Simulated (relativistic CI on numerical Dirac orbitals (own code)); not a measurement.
**Cm XXXV: computed level list**

These numbers are calculated, not measured: Dirac-Coulomb-Breit CI, KLI orbitals optimised for each configuration, a model potential for QED, unscaled Slater integrals (own radial code, finite nucleus).

Configuration list (outside the closed core [Kr] 4d10): 4f14 5s2, 4f14 5s 5p, 4f14 5s 5d, 4f14 5s 5f, 4f13 5s2 5p, 4f14 5p 5d, 4f14 5s 5g, 4f13 5s2 5d, 4f14 5p2, 4f13 5p3, 4f13 5p2 5d, 4f14 5d2, 4f13 5p 5d2, 4f13 5d3, 4f14 5f2, 4f13 5p 5f2, 4f13 5d 5f2. Double excitations out of closed p, d and f shells are left out; levels of such configurations are missing from the list, as are those of other unlisted configurations, and high levels can miss mixing partners.

| No. | Configuration | Term | J | E (eV) | % | Lifetime (s) | jj configuration (%) |
| --- | --- | --- | --- | --- | --- | --- | --- |
| 1 | 4f14 5s2 | 1S | 0 | 0.000 | 99 |  | closed (99) |
| 2 | 4f14 5s 5p | 3P° | 0 | 67.821 | 100 |  | 5s 5p1/2 (100) |
| 3 | 4f14 5s 5p | 3P° | 1 | 73.386 | 74 | 4.90e-11 | 5s 5p1/2 (99) |
| 4 | 4f14 5p2 | 3P | 0 | 154.406 | 69 | 8.04e-12 | 5p1/2^2 (99) |
| 5 | 4f14 5s 5p | 3P° | 2 | 165.039 | 100 | 2.12e-07 | 5s 5p3/2 (100) |
| 6 | 4f14 5s 5p | 1P° | 1 | 176.695 | 74 | 1.11e-12 | 5s 5p3/2 (99) |
| 7 | 4f14 5p2 | 3P | 1 | 246.338 | 100 | 1.42e-12 | 5p1/2 5p3/2 (100) |
| 8 | 4f14 5p2 | 1D | 2 | 247.499 | 63 | 2.32e-12 | 5p1/2 5p3/2 (96) |
| 9 | 4f13 5s2 5p | 3D | 3 | 262.752 | 57 | 1.72e-08 | 4f7/2^7 5p1/2 (100) |
| 10 | 4f13 5s2 5p | 3G | 4 | 263.300 | 43 | 2.44e-02 | 4f7/2^7 5p1/2 (100) |
| 11 | 4f13 5s2 5p | 3G | 3 | 277.546 | 75 | 2.76e-07 | 4f5/2^5 4f7/2^8 5p1/2 (100) |
| 12 | 4f13 5s2 5p | 3F | 2 | 278.891 | 42 | 9.97e-11 | 4f5/2^5 4f7/2^8 5p1/2 (99) |
| 13 | 4f14 5s 5d | 3D | 1 | 288.525 | 100 | 7.57e-13 | 5s 5d3/2 (100) |
| 14 | 4f14 5s 5d | 3D | 2 | 291.254 | 78 | 7.06e-13 | 5s 5d3/2 (93) |
| 15 | 4f14 5s 5d | 3D | 3 | 306.390 | 100 | 2.14e-12 | 5s 5d5/2 (100) |
| 16 | 4f14 5s 5d | 1D | 2 | 311.446 | 72 | 2.03e-12 | 5s 5d5/2 (91) |
| 17 | 4f14 5p2 | 3P | 2 | 346.090 | 59 | 7.07e-13 | 5p3/2^2 (95) |
| 18 | 4f14 5p2 | 1S | 0 | 350.883 | 69 | 8.38e-13 | 5p3/2^2 (99) |
| 19 | 4f13 5s2 5p | 3G | 5 | 359.736 | 100 | 2.00e-07 | 4f7/2^7 5p3/2 (100) |
| 20 | 4f13 5s2 5p | 1D | 2 | 360.349 | 53 | 1.48e-09 | 4f7/2^7 5p3/2 (98) |
| 21 | 4f14 5p 5d | 3F° | 2 | 360.449 | 76 | 1.21e-11 | 5p1/2 5d3/2 (100) |
| 22 | 4f13 5s2 5p | 1F | 3 | 361.670 | 43 | 9.61e-09 | 4f7/2^7 5p3/2 (99) |
| 23 | 4f13 5s2 5p | 3F | 4 | 363.111 | 72 | 1.89e-07 | 4f7/2^7 5p3/2 (99) |
| 24 | 4f14 5p 5d | 3D° | 1 | 372.174 | 53 | 5.64e-13 | 5p1/2 5d3/2 (100) |
| 25 | 4f13 5s2 5p | 3D | 1 | 373.196 | 100 | 3.60e-09 | 4f5/2^5 4f7/2^8 5p3/2 (100) |
| 26 | 4f13 5s2 5p | 3G | 4 | 375.284 | 53 | 1.96e-07 | 4f5/2^5 4f7/2^8 5p3/2 (100) |
| 27 | 4f13 5s2 5p | 3F | 2 | 376.542 | 55 | 6.36e-09 | 4f5/2^5 4f7/2^8 5p3/2 (99) |
| 28 | 4f13 5s2 5p | 3F | 3 | 377.663 | 49 | 1.01e-07 | 4f5/2^5 4f7/2^8 5p3/2 (99) |
| 29 | 4f14 5p 5d | 3P° | 2 | 384.615 | 48 | 1.98e-12 | 5p1/2 5d5/2 (100) |
| 30 | 4f14 5p 5d | 3F° | 3 | 384.694 | 53 | 2.79e-12 | 5p1/2 5d5/2 (98) |
| 31 | 4f14 5s 5f | 3F° | 3 | 449.780 | 41 | 1.95e-12 | 5s 5f5/2 (79) |
| 32 | 4f14 5s 5f | 3F° | 2 | 452.191 | 95 | 1.22e-12 | 5s 5f5/2 (95) |
| 33 | 4f14 5s 5f | 3F° | 4 | 455.595 | 93 | 2.52e-12 | 5s 5f7/2 (93) |
| 34 | 4f14 5s 5f | 3F° | 3 | 457.522 | 57 | 1.19e-12 | 5s 5f7/2 (87) |
| 35 | 4f14 5p 5d | 3D° | 2 | 462.298 | 46 | 5.07e-13 | 5p3/2 5d3/2 (93) |
| 36 | 4f14 5p 5d | 3P° | 0 | 463.982 | 100 | 5.34e-13 | 5p3/2 5d3/2 (100) |
| 37 | 4f14 5p 5d | 3P° | 1 | 465.077 | 63 | 5.18e-13 | 5p3/2 5d3/2 (99) |
| 38 | 4f14 5p 5d | 3D° | 3 | 469.202 | 36 | 5.04e-13 | 5p3/2 5d3/2 (62) |
| 39 | 4f14 5p 5d | 3F° | 4 | 475.620 | 93 | 1.05e-12 | 5p3/2 5d5/2 (93) |
| 40 | 4f14 5p 5d | 3P° | 2 | 479.319 | 48 | 9.76e-13 | 5p3/2 5d5/2 (98) |
| 41 | 4f13 5s2 5d | 3P° | 2 | 481.841 | 65 | 7.59e-13 | 4f7/2^7 5d3/2 (98) |
| 42 | 4f13 5s2 5d | 3H° | 5 | 483.497 | 50 | 7.50e-13 | 4f7/2^7 5d3/2 (99) |
| 43 | 4f13 5s2 5d | 3F° | 3 | 485.127 | 42 | 7.38e-13 | 4f7/2^7 5d3/2 (99) |
| 44 | 4f13 5s2 5d | 3G° | 4 | 485.978 | 44 | 7.37e-13 | 4f7/2^7 5d3/2 (99) |
| 45 | 4f14 5p 5d | 1P° | 1 | 490.065 | 68 | 8.26e-13 | 5p3/2 5d5/2 (98) |
| 46 | 4f14 5p 5d | 1F° | 3 | 490.188 | 49 | 5.70e-13 | 5p3/2 5d5/2 (82) |
| 47 | 4f13 5s2 5d | 3H° | 4 | 498.011 | 85 | 7.52e-13 | 4f5/2^5 4f7/2^8 5d3/2 (98) |
| 48 | 4f13 5s2 5d | 3P° | 1 | 498.161 | 54 | 8.22e-13 | 4f5/2^5 4f7/2^8 5d3/2 (72) |
| 49 | 4f13 5s2 5d | 3F° | 2 | 499.311 | 59 | 7.62e-13 | 4f5/2^5 4f7/2^8 5d3/2 (96) |
| 50 | 4f13 5s2 5d | 3H° | 6 | 500.754 | 100 | 2.10e-12 | 4f7/2^7 5d5/2 (100) |
| 51 | 4f13 5s2 5d | 3G° | 3 | 501.241 | 71 | 7.45e-13 | 4f5/2^5 4f7/2^8 5d3/2 (97) |
| 52 | 4f13 5s2 5d | 1D° | 2 | 501.435 | 65 | 2.01e-12 | 4f7/2^7 5d5/2 (96) |
| 53 | 4f13 5s2 5d | 3F° | 4 | 503.578 | 61 | 2.04e-12 | 4f7/2^7 5d5/2 (98) |
| 54 | 4f13 5s2 5d | 1F° | 3 | 503.654 | 52 | 1.96e-12 | 4f7/2^7 5d5/2 (96) |
| 55 | 4f13 5s2 5d | 3G° | 5 | 504.069 | 82 | 2.05e-12 | 4f7/2^7 5d5/2 (99) |
| 56 | 4f13 5s2 5d | 1P° | 1 | 505.052 | 89 | 2.76e-13 | 4f7/2^7 5d5/2 (71) |
| 57 | 4f13 5s2 5d | 3P° | 0 | 513.135 | 100 | 2.15e-12 | 4f5/2^5 4f7/2^8 5d5/2 (100) |
| 58 | 4f13 5s2 5d | 3D° | 1 | 515.649 | 56 | 1.41e-12 | 4f5/2^5 4f7/2^8 5d5/2 (97) |
| 59 | 4f13 5s2 5d | 3H° | 5 | 516.293 | 49 | 2.10e-12 | 4f5/2^5 4f7/2^8 5d5/2 (99) |
| 60 | 4f13 5s2 5d | 3D° | 2 | 517.182 | 50 | 2.07e-12 | 4f5/2^5 4f7/2^8 5d5/2 (99) |
| 61 | 4f13 5s2 5d | 3F° | 3 | 518.436 | 48 | 2.07e-12 | 4f5/2^5 4f7/2^8 5d5/2 (99) |
| 62 | 4f13 5p3(2P°) | 3G | 5 | 518.495 | 52 |  | 4f7/2^7 5p3/2 (99) |
| 63 | 4f13 5s2 5d | 3G° | 4 | 518.868 | 53 | 2.05e-12 | 4f5/2^5 4f7/2^8 5d5/2 (99) |
| 64 | 4f13 5p3(2P°) | 3D | 2 | 519.118 | 32 |  | 4f7/2^7 5p3/2 (98) |
| 65 | 4f13 5p3(4S°) | 3F | 3 | 520.283 | 36 |  | 4f7/2^7 5p3/2 (99) |
| 66 | 4f13 5p3(2P°) | 3F | 4 | 521.772 | 50 |  | 4f7/2^7 5p3/2 (99) |
| 67 | 4f13 5p3(2P°) | 3D | 1 | 532.524 | 60 |  | 4f5/2^5 4f7/2^8 5p3/2 (99) |
| 68 | 4f13 5p3(2P°) | 3G | 4 | 534.610 | 26 |  | 4f5/2^5 4f7/2^8 5p3/2 (99) |
| 69 | 4f13 5p3(2P°) | 3F | 2 | 535.716 | 48 |  | 4f5/2^5 4f7/2^8 5p3/2 (98) |
| 70 | 4f13 5p3(2P°) | 3F | 3 | 536.878 | 34 |  | 4f5/2^5 4f7/2^8 5p3/2 (99) |

Energies count from the lowest computed level; ° marks odd parity; lifetimes are radiative, by E1, M1, E2, M2, E3 decay to levels of this space only; some are left blank where a channel outside the calculation adds to the decay or the decay crosses a small, uncertain gap. Percentages are summed over parent terms; the parents shown are those of the largest component, closed shells are left out there. Filled j subshells are mostly left out of the jj labels.

The mean weight of the leading LS term, summed over parents, in these 70 levels is 65 %, and that of the leading jj configuration (from the same eigenvectors) 96 %, so jj coupling describes them better and the LS labels are nominal.

At this charge energies of transitions that change n are usually good to better than 1 %, and those within a shell (Δn = 0) to a few per cent.

LS names give the leading component of a level, which can be under half, so a name can repeat, a term be missing and a line seem to break the LS rules.

Time and hardware: the calculation behind this took 4.5 s on one thread of Arm Neoverse N1. The host was shared with other jobs.
